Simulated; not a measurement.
Reactions of `N[SiH2][SiH](N)F`.

Program: an electronic-structure code. Geometries: PBE0-D4/def2-TZVP. ΔE: electronic, gas phase. CCSD(T)/CBS adds triple-zeta CCSD(T) − MP2 to the extrapolated MP2 energy (def2 sets, frozen cores). This one scheme is used for every species. Elements past krypton have def2 core potentials. For Ge, Se, Sn outer-core shells are correlated without core-valence functions, which leaves a few kJ/mol of doubt a bond. Scalar relativity is left out up to krypton. One conformer a species, not always the lowest.

| reaction | MP2/CBS(def2) (kJ/mol) |
| --- | --- |
| `N[SiH2][SiH](N)F` + `OC([SiH3])O[SiH3]` → `N[SiH](F)[SiH2][SiH3]` + `NC(O)O[SiH3]` | 36 |
| `N[SiH2][SiH](N)F` + `CC[SiH2]F` → `N[SiH2][SiH2]F` + `NCC[SiH2]F` | 152 |
| `N[SiH2][SiH](N)F` + `N[SiH](N)Cl` → `N[Si@H](F)N[Si@@H](N)Cl` + `N[SiH3]` | -98 |
| `N[SiH2][SiH](N)F` + H–F → `N[SiH2]F` + `N[SiH2]F` | -177 |
| `N[SiH2][SiH](N)F` + `C[O][GeH]([F])[SH]` → `CO[Si@@H](N)[Si@H](N)F` + `[F][GeH2][SH]` | -64 |
| `N[SiH2][SiH](N)F` + `C=NC[SeH]` → `C=N[SiH](N)F` + `N[SiH2]C[SeH]` | -137 |
| `N[SiH2][SiH](N)F` + `C[S][GeH2][OH]` → `N[SiH2][GeH2][OH]` + `CS[SiH](N)F` | -43 |
| `N[SiH2][SiH](N)F` + H₂S → `N[SiH2][SiH](F)S` + NH₃ | -7 |
| `N[SiH2][SiH](N)F` → `N[SiH2]N` + `F[SiH]` | 209 |
| `N[SiH2][SiH](N)F` + `[SiH3][O][SnH3]` → `N[SiH](F)[O][SnH3]` + `N[SiH2][SiH3]` | -45 |

Problem. Give the CCSD(T)/CBS values in the same order. (Best estimate.)

Solution. The calculation gave: 28, 146, -92, -171, -64, -128, -40, -3, 197, -48 kJ/mol.

Largest T1 diagnostic: 0.015, for `F[SiH]`.

Wall times of runs on species here (2 to 16 atoms): PBE0-D4/def2-TZVP relaxation (29 runs), 0.6 s to 5.6 min each on 2 to 4 threads, plus one NVIDIA H100 GPU for 5 of the runs; PBE0-D4/def2-TZVP vibrational analysis (17 runs), 1.2 s to 3.7 min each on 2 to 4 threads, plus one NVIDIA H100 GPU for 2 of the runs. They ran on various AMD EPYC, Arm Neoverse and Intel Xeon processors (where recorded). Some hosts and some GPUs were shared, so the times are rough. The program was a development build.
